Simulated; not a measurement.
Task: Coulomb parameter of the 5f shell of the curium ion Cm3+ in the model configuration [Rn] 5f5.5 7s1.5, as a second difference U = [E(n + 0.25) + E(n - 0.25) - 2 E(n)] / (0.25)^2 with all orbitals relaxed. "Bare": the charge of the atom changes with n. "Screened": the 7s shell takes up the change at fixed total charge, which measures U(5f,5f) + U(7s,7s) - 2 U(5f,7s). Method: scalar-relativistic Kohn-Sham, BLYP, spin-unpolarised, spherical densities, finite nucleus; Fermi nuclear charge, rms radius 5.8153 fm; computed with a radial shooting solver on a logarithmic mesh with Libxc functionals. Estimate both.

Result: U(bare) = 15.596 eV, U(screened by 7s) = 4.791 eV, against the Slater integral F0(5f,5f) = 21.753 eV with frozen orbitals.

Timing: 5 timed runs behind this took 0.19 s of wall time each, on one thread (processor not recorded).
